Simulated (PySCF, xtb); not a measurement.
Sb(Cl)2(Et) (C2H5Cl2Sb), SMILES [Cl][Sb]([Cl])[CH2]C.

GFN2-xTB run with xtb 6.7.1 at its own geometry gives an orbital gap of 4.00 eV and a dipole moment of 3.62 D.

Geometry: B3LYP-D3(BJ)/def2-SVP. The structure was generated by enumeration; whether it is a known compound was not checked. The def2 effective core potentials stand for the cores of Sb; spin–orbit coupling is left out. One conformer was computed; it need not be the lowest.

**Question.** What does CAM-B3LYP/def2-TZVP run with PySCF give? (Estimate from the structure and the level; the computed values follow.)

**Answer.** gap 7.91 eV (levels -8.76 and -0.85 eV), dipole 3.52 D.
